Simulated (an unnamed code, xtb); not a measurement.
**Relative energy of two structures of AsGeH5Si**

We compare X, `[SiH3][As]=[GeH2]`, a singlet, with Y, a singlet given by its coordinates. Both are isolated molecules in the gas phase, relaxed with PBE0-D3(BJ)/def2-SVP.

X (Å):

```xyz
8

As    1.1836    1.1063    1.8339
Ge    0.0364    2.6755    2.9157
Si   -0.1152    1.3147   -0.1343
H     0.7742    1.6812   -1.2800
H    -0.7475   -0.0032   -0.4525
H    -1.1928    2.3464   -0.0156
H     0.3892    3.0667    4.3615
H    -1.1540    3.4880    2.3766
```

Y (Å):

```xyz
8

As    0.7427    0.5190    1.7670
Ge    1.2533    3.0032    1.8705
Si   -0.9191    1.8104    0.7984
H    -1.1428    1.6535   -0.6654
H    -2.1823    1.9623    1.5664
H     1.4249    0.3549    0.4082
H     0.2043    3.1062    3.0713
H    -0.2650    3.2842    0.7960
```

Close contacts (Å): As1–Ge2 2.54, As1–Si3 2.32, Ge2–Si3 2.70, As1–H6 1.53, Ge2–H7 1.60, Ge2–H8 1.88, Si3–H4 1.49, Si3–H5 1.49, Si3–H8 1.61.

Energies in hartree; the thermal terms are from PBE0-D3(BJ)/def2-SVP harmonic frequencies (ideal gas, rigid rotor, one conformer each, 298.15 K, 1 atm) and include the zero-point energy:

```
                                X            Y
E, CCSD(T)/def2-TZVP  −4602.100255  −4602.093618
   zero-point energy      0.040857      0.041021
        H(298 K) − E      0.048208      0.047714
        G(298 K) − E      0.009090      0.010288
```

**Question.** Work out ΔE, ΔE₀, ΔH and ΔG for X → Y in kcal/mol (1 Eh = 627.51 kcal/mol) and the equilibrium ratio [Y]/[X].

**Answer.** 1. ΔE = −4602.093618 − (−4602.100255) = +0.006637 Eh = +4.16 kcal/mol.
2. ΔE₀ = ΔE + ΔZPE = +0.006637 + (+0.000164) Eh = +4.27 kcal/mol.
3. ΔH = ΔE + (−0.000494) Eh = +3.85 kcal/mol.
4. ΔG = ΔE + (+0.001198) Eh = +4.92 kcal/mol, so ΔS = (ΔH − ΔG)/T = −14.9 J/(mol K).
5. kT = 0.9442 mEh, so K = [Y]/[X] = exp(−ΔG/kT) = exp(−8.30) ≈ 2.5 × 10^−4.

Structure X is favoured at this temperature. An error of 1 kcal/mol in ΔG would change K by a factor of 5.4. PBE0-D3(BJ)/def2-SVP gave ΔE the other sign. Mirror images and further conformers aren't counted.

Other levels gave ΔE = −1.0 (PBE0-D3(BJ)/def2-SVP); +6.7 (HF/def2-TZVP); +4.6 (MP2/def2-TZVP) kcal/mol. The correlated steps freeze 23 core orbitals; the filled d shell of As and Ge is correlated, in a basis made for valence electrons. Programs: unnamed code.

Hardware: 10 runs behind this (inputs of 8 atoms), on 2 threads of Intel Xeon 6975P-C (Granite Rapids). The unnamed code was a development build.
